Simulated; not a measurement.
C₄H₆F₂Sn, SMILES `C=[CH][Sn]([F])([F])[CH]=C`. The species carries charge 0 and has multiplicity 1. Sn: def2 effective core potential. All single points use the PBE0-D4/def2-TZVP geometry. It is one conformer, not always the lowest.

```xyz
13

C     0.840    1.713    1.150
C    -0.455    1.441    1.040
Sn   -1.192    0.132   -0.433
F    -2.821   -0.610    0.253
F    -1.838    1.121   -1.942
C     0.044   -1.392   -1.191
C     1.026   -1.921   -0.471
H     1.215    2.391    1.912
H     1.588    1.287    0.488
H    -1.171    1.890    1.722
H    -0.140   -1.735   -2.205
H     1.661   -2.709   -0.869
H     1.243   -1.608    0.546
```

(1) What is the dipole moment at r2SCAN/def2-TZVPP? (Estimate.)

(2) And with PBE, B3LYP, ωB97M-V? (Estimate.)

(3) Give the Mulliken charges with r2SCAN, ωB97M-V, B3LYP in def2-TZVPP. (Best estimate.)

Results:

(1) The program gave: 4.75 D, with components (4.44, -0.49, 1.61) D in this frame, pointing from negative to positive charge.

(2) Computed: PBE 4.60 D, B3LYP 4.80 D, ωB97M-V 4.79 D.

(3) The program gave:
```tsv
atom	r2SCAN	ωB97M-V	B3LYP
C1	-0.12	-0.18	-0.19
C2	-0.33	-0.34	-0.35
Sn3	1.36	1.34	1.40
F4	-0.49	-0.49	-0.49
F5	-0.49	-0.49	-0.49
C6	-0.33	-0.34	-0.35
C7	-0.12	-0.18	-0.19
H8	0.09	0.12	0.12
H9	0.08	0.11	0.11
H10	0.08	0.11	0.11
H11	0.08	0.11	0.11
H12	0.09	0.12	0.12
H13	0.08	0.11	0.11
```

B3LYP here is the variant with VWN-RPA as its local correlation; programs differ in this.

Wall times of runs on this molecule (13 atoms): PBE0-D4/def2-TZVPP single point, 11 s; B97M-V/def2-TZVPP single point, 21 s; wB97M-V/def2-TZVPP single point, 31 s; PBE0-D4/def2-TZVP relaxation, 2 min; PBE0-D4/def2-TZVP vibrational analysis, 12 min. They ran on 4 threads of AMD EPYC 7R43. The hosts were shared, and the program was a development build.
